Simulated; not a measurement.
InMe2F (C2H6FIn). Charge 0, multiplicity 1. Geometry B3LYP-D4/def2-SVP.

```xyz
10

In   -0.208   -0.330   -0.211
C    -1.197    0.043    1.679
H    -1.634    1.053    1.678
H    -0.477   -0.029    2.507
H    -1.993   -0.703    1.811
C     1.450    0.360   -1.422
H     2.399    0.157   -0.904
H     1.369    1.442   -1.599
H     1.431   -0.178   -2.380
F    -1.141   -1.815   -1.159
```

In the def2 sets In takes a core potential; there is no spin–orbit coupling.

Estimate the orbital energies around the gap (eV) with PBE-D4/def2-SVP, r2SCAN-D4/def2-TZVP, PBE0-D4/def2-SVP, r2SCAN0-D4/def2-TZVP, CAM-B3LYP-D4/def2-TZVP.


```csv
orbital,PBE-D4/def2-SVP,r2SCAN-D4/def2-TZVP,PBE0-D4/def2-SVP,r2SCAN0-D4/def2-TZVP,CAM-B3LYP-D4/def2-TZVP
HOMO−9,-16.39,-17.45,-18.73,-19.49,-20.57
HOMO−8,-9.81,-10.32,-11.40,-11.77,-13.10
HOMO−7,-9.79,-10.30,-11.39,-11.72,-12.98
HOMO−6,-9.69,-10.18,-11.26,-11.59,-12.88
HOMO−5,-9.67,-10.18,-11.24,-11.57,-12.85
HOMO−4,-9.67,-10.13,-11.22,-11.57,-12.81
HOMO−3,-7.28,-7.95,-9.13,-9.76,-11.05
HOMO−2,-7.20,-7.88,-9.00,-9.69,-10.98
HOMO−1,-7.08,-7.74,-8.73,-9.14,-10.37
HOMO,-6.26,-6.72,-7.60,-7.86,-8.99
LUMO,-1.62,-1.48,-0.92,-0.88,-0.28
LUMO+1,-1.15,-1.12,-0.29,-0.40,0.23
LUMO+2,0.35,0.41,1.11,0.89,1.19
LUMO+3,1.10,1.03,1.87,1.38,1.47
LUMO+4,2.00,1.90,2.96,2.22,2.38
LUMO+5,2.41,2.13,3.27,2.77,3.21
```

Wall time of the runs with 10 atoms in the input: PBE-D4/def2-SVP single point, 1.2 s; PBE0-D4/def2-SVP single point, 1.6 s; r2SCAN-D4/def2-TZVP single point, 3.8 s; CAM-B3LYP-D4/def2-TZVP single point, 3.8 s; r2SCAN0-D4/def2-TZVP single point, 4.2 s. They ran on 4 threads of Intel Xeon at 2.5 GHz. This isn't a like-for-like benchmark. The hosts were shared, and the program was a development build.
